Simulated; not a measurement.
```yaml
crystal:
  periodic: [false, false, false]
  atoms:
    - {symbol: F, position_ang: [0.115654, -1.909860, 0.662921]}
    - {symbol: C, position_ang: [-0.131802, -1.120252, -0.414898]}
    - {symbol: O, position_ang: [-0.770432, 0.057295, -0.015405]}
    - {symbol: C, position_ang: [0.022280, 1.090456, 0.344335]}
    - {symbol: F, position_ang: [0.778741, 1.513560, -0.675956]}
    - {symbol: F, position_ang: [-0.758125, 2.082082, 0.727115]}
    - {symbol: F, position_ang: [0.850548, 0.781889, 1.339948]}
    - {symbol: H, position_ang: [0.815864, -0.907210, -0.915208]}
    - {symbol: H, position_ang: [-0.834228, -1.634261, -1.070051]}
basis:
  gaussian: {orbitals: 6-31G}
total_charge: -3
magnetization: {spin_polarized: true, initial_magnetization: 1}
hamiltonian: {xc: {name: wB97X-V}}
scf: {lower_state_search: full}
```

```sh
$ dft run in.yaml --threads 4 --pin off --events-out ev --progress --plain --max-ram 10444MiB
```

Output, abridged:

```
Functional definition: wB97X-V
693 factors; integrals over basis functions are off by at most 1.9e-4 eV
287 factors; integrals over basis functions are off by at most 3.2e-6 eV
mean field evaluation 1: about -14958.0236 eV, gradient 5.5e1 eV
mean field evaluation 2: about -14958.6596 eV, gradient 5.5e1 eV
mean field evaluation 4: about -14971.2546 eV, gradient 2.5e1 eV
mean field evaluation 8: about -14975.6738 eV, gradient 2.5e0 eV
mean field evaluation 16: about -14976.1274 eV, gradient 7.3e-1 eV
mean field evaluation 32: about -14976.7858 eV, gradient 1.6e-5 eV
mean field -14976.93874864 eV, -550.3923472789 hartree, gradient 6.5e-6 eV, S^2 1.563606; 15 other end points of the search recorded, 0 dependent functions left out
reference -14976.93874869 eV, -550.3923472807 hartree; 31, 30 occupied and 36, 37 virtual orbitals, 693 factors
Total energy: -14976.93874869 eV, -550.3923472807 hartree
```

(1) Something in this input is off. What?

Answers

(1) The charge is far from anything that the molecule holds. The run converged. The result belongs to that input, not to the molecule as meant.
